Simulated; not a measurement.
Geometry optimisation, RHF/def2-SVP.

Input file:

```yaml
crystal:
  periodic: [false, false, false]
  atoms:
    - { symbol: W, position_ang: [0.16491, -0.314923, -0.525801] }
    - { symbol: O, position_ang: [0.274689, 0.243746, 2.553907] }
    - { symbol: H, position_ang: [-0.558388, 0.216585, 3.00565] }
    - { symbol: Cl, position_ang: [2.36782, -0.265921, 0.066747] }
    - { symbol: Cl, position_ang: [0.316038, 2.385952, -0.050403] }
    - { symbol: Cl, position_ang: [-2.002935, -0.031785, 0.177187] }
    - { symbol: Cl, position_ang: [0.02652, -2.615323, -0.586347] }
    - { symbol: Cl, position_ang: [0.125641, 0.213995, -2.758898] }
    - { symbol: H, position_ang: [0.261751, 1.140007, 0.519895] }
    - { symbol: H, position_ang: [0.453055, 1.182466, 2.387163] }
basis:
  gaussian: { orbitals: def2-SVP }
hamiltonian:
  xc: hf
relax:
  f_tol: 0.03
  max_steps: 50
output:
  orbitals: {}
```

Launched with:

```bash
$ dft run input.yaml --threads 4 --pin off --max-ram 5120MiB --backend cpu --events-out ev --progress --plain --runs-dir out
```

Task: Where does it end, and by what steps?

Result: It did not converge within its limit. After 49 steps the energy has fallen by 2.222 eV; Cl5 moved furthest, 2.19 Å. Parted: W1–Cl5 (2.75 → 4.73 Å), W1–H9 (1.79 → 4.25 Å). Joined: W1–O2 (3.13 → 2.22 Å).

| step | energy less start (eV) | largest force component (eV/Å) | accepted |
| --- | --- | --- | --- |
| 0 | 0.0000 | 1.801 | yes |
| 2 | -0.7546 | 2.296 | yes |
| 4 | -1.2370 | 0.585 | yes |
| 6 | -1.4382 | 0.358 | yes |
| 8 | -1.4284 | 2.264 | no |
| 10 | -1.5082 | 0.112 | yes |
| 12 | -1.5210 | 0.243 | yes |
| 14 | -1.5315 | 0.352 | yes |
| 16 | -1.5774 | 0.489 | yes |
| 18 | -1.7815 | 0.451 | yes |
| 20 | -1.8581 | 0.248 | yes |
| 22 | -1.8520 | 0.946 | no |
| 24 | -1.9122 | 0.395 | yes |
| 26 | -1.9232 | 0.997 | no |
| 28 | -1.9869 | 0.307 | yes |
| 30 | -2.0457 | 0.325 | yes |
| 32 | -2.0766 | 1.191 | yes |
| 34 | -2.1383 | 0.767 | yes |
| 36 | -2.1663 | 0.190 | yes |
| 38 | -2.1884 | 0.415 | yes |
| 40 | -2.2096 | 0.133 | yes |
| 42 | -2.2142 | 0.232 | yes |
| 44 | -2.2177 | 0.090 | yes |
| 46 | -2.2196 | 0.149 | yes |
| 48 | -2.2215 | 0.137 | yes |
| 49 | -2.2222 | 0.037 | yes |

```xyz
10
Properties=species:S:1:pos:R:3
W -0.046 -0.745 -0.500
O -0.261 0.015 1.573
H -0.162 0.919 1.860
Cl 1.699 0.790 -0.641
Cl 0.425 3.279 1.952
Cl -2.281 -0.383 -0.766
Cl 0.702 -2.604 0.682
Cl 0.283 -1.576 -2.653
H 1.213 3.038 0.974
H -0.143 -0.577 2.308
```

Time of the run: 3.3 min on 4 threads of Intel(R) Xeon(R) Platinum 8259CL CPU @ 2.50GHz (Skylake/Cascade Lake), on a shared host, peak memory 0.6 GiB.
